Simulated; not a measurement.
Results of a calculation; reference values are marked as such.
Nb III, 39 electrons, occupied as [Kr] 4d3. Code: a radial shooting solver on a logarithmic mesh with Libxc functionals. Model: scalar-relativistic Kohn-Sham, B86b exchange with PBE correlation, spin-polarised, spherical densities, finite nucleus; open shells are filled with parallel spins first (spin-orbit coupling, left out, can overturn this in heavy ions); Fermi nuclear charge, rms radius 4.324 fm.

Local quantities along the radius. ELF = 1/(1 + alpha^2) is the electron localisation function; alpha = (tau - tau_W)/tau_unif compares the Pauli kinetic energy density with that of the uniform gas (summed over spins); s = |grad rho|/(2 (3 pi^2)^(1/3) rho^(4/3)) is the reduced gradient; 4 pi r^2 rho is in e/bohr. tau is taken from the large components.

| r (bohr) | ELF | alpha | s | 4 pi r^2 rho |
|---|---|---|---|---|
| 0.001418 | 1.000 | 0.02121 | 0.6171 | 1.436 |
| 0.001637 | 1.000 | 0.02124 | 0.5869 | 1.856 |
| 0.001876 | 1.000 | 0.02140 | 0.5627 | 2.359 |
| 0.002166 | 1.000 | 0.02172 | 0.5412 | 3.032 |
| 0.002502 | 1.000 | 0.02221 | 0.5236 | 3.882 |
| 0.002889 | 0.999 | 0.02291 | 0.5095 | 4.950 |
| 0.003337 | 0.999 | 0.02385 | 0.4987 | 6.280 |
| 0.003823 | 0.999 | 0.02500 | 0.4912 | 7.822 |
| 0.004415 | 0.999 | 0.02656 | 0.4860 | 9.807 |
| 0.005099 | 0.999 | 0.02857 | 0.4837 | 12.20 |
| 0.005889 | 0.999 | 0.03116 | 0.4842 | 15.06 |
| 0.006801 | 0.999 | 0.03452 | 0.4875 | 18.39 |
| 0.007791 | 0.999 | 0.03864 | 0.4934 | 21.98 |
| 0.008998 | 0.998 | 0.04439 | 0.5027 | 26.22 |
| 0.01039 | 0.997 | 0.05214 | 0.5154 | 30.80 |
| 0.012 | 0.996 | 0.06281 | 0.5319 | 35.57 |
| 0.01375 | 0.994 | 0.07686 | 0.5513 | 40.02 |
| 0.01588 | 0.990 | 0.09814 | 0.5763 | 44.38 |
| 0.01834 | 0.983 | 0.1297 | 0.6060 | 48.01 |
| 0.02118 | 0.969 | 0.1779 | 0.6400 | 50.54 |
| 0.02446 | 0.940 | 0.2533 | 0.6770 | 51.68 |
| 0.02802 | 0.883 | 0.3643 | 0.7108 | 51.38 |
| 0.03236 | 0.770 | 0.5460 | 0.7374 | 49.76 |
| 0.03738 | 0.602 | 0.8128 | 0.7395 | 47.31 |
| 0.04317 | 0.432 | 1.146 | 0.6968 | 44.92 |
| 0.04985 | 0.328 | 1.432 | 0.5979 | 43.63 |
| 0.05711 | 0.308 | 1.499 | 0.4711 | 44.29 |
| 0.06596 | 0.369 | 1.308 | 0.3523 | 47.41 |
| 0.07617 | 0.499 | 1.001 | 0.2920 | 52.57 |
| 0.08797 | 0.644 | 0.7441 | 0.2948 | 58.37 |
| 0.1016 | 0.741 | 0.5915 | 0.3421 | 62.68 |
| 0.1164 | 0.774 | 0.5405 | 0.4105 | 63.53 |
| 0.1344 | 0.742 | 0.5890 | 0.4937 | 60.12 |
| 0.1552 | 0.620 | 0.7821 | 0.5654 | 53.15 |
| 0.1793 | 0.425 | 1.163 | 0.5775 | 45.31 |
| 0.2071 | 0.291 | 1.561 | 0.4745 | 39.97 |
| 0.2372 | 0.298 | 1.533 | 0.3126 | 39.17 |
| 0.274 | 0.444 | 1.118 | 0.2129 | 42.34 |
| 0.3164 | 0.636 | 0.7571 | 0.2298 | 46.56 |
| 0.3654 | 0.750 | 0.5777 | 0.3157 | 47.83 |
| 0.422 | 0.779 | 0.5326 | 0.4373 | 43.76 |
| 0.4835 | 0.736 | 0.5996 | 0.5767 | 35.57 |
| 0.5584 | 0.578 | 0.8541 | 0.7343 | 25.28 |
| 0.6449 | 0.323 | 1.447 | 0.8192 | 16.76 |
| 0.7447 | 0.190 | 2.062 | 0.6744 | 11.92 |
| 0.8601 | 0.270 | 1.645 | 0.4098 | 10.41 |
| 0.9854 | 0.534 | 0.9345 | 0.3325 | 10.42 |
| 1.138 | 0.742 | 0.5893 | 0.4132 | 10.19 |
| 1.314 | 0.784 | 0.5246 | 0.5609 | 8.910 |
| 1.518 | 0.733 | 0.6041 | 0.7427 | 6.822 |
| 1.739 | 0.616 | 0.7890 | 0.9466 | 4.722 |
| 2.008 | 0.443 | 1.121 | 1.206 | 2.880 |
| 2.319 | 0.276 | 1.620 | 1.526 | 1.610 |
| 2.679 | 0.156 | 2.327 | 1.947 | 0.8371 |
| 3.093 | 0.081 | 3.366 | 2.557 | 0.4048 |
| 3.544 | 0.039 | 4.979 | 3.470 | 0.1871 |
| 4.093 | 0.014 | 8.245 | 5.134 | 0.07277 |
| 4.727 | 0.004 | 15.56 | 8.230 | 0.02364 |
| 5.459 | 0.001 | 34.54 | 14.37 | 0.006105 |
| 6.305 | 0.000 | 92.62 | 27.53 | 0.001197 |
| 7.223 | 0.000 | 286.5 | 56.00 | 0.0001917 |

On this mesh the ELF has minima near r = 0.057, 0.21, 0.74 bohr, which separate the shells, and maxima near 0.12 (0.77), 0.42 (0.78), 1.3 (0.78).

Self-consistent cycle (total energy in hartree, residual of the potential): 1: -3814.560187, 7e+00; 2: -3818.193679, 4e+00; 3: -3819.391126, 5e-01; 4: -3819.402713, 2e-01; 5: -3819.409171, 6e-03; 6: -3819.408994, 3e-03; 7: -3819.408997, 2e-04; 8: -3819.408997, 2e-04; 9: -3819.408997, 9e-05; 10: -3819.408997, 6e-05; 11: -3819.408997, 7e-07; 12: -3819.408997, 5e-07; 13: -3819.408997, 1e-07; 14: -3819.408997, 6e-09.

Time and hardware: the calculation behind this took 0.21 s (wall time) on one thread (processor not recorded).
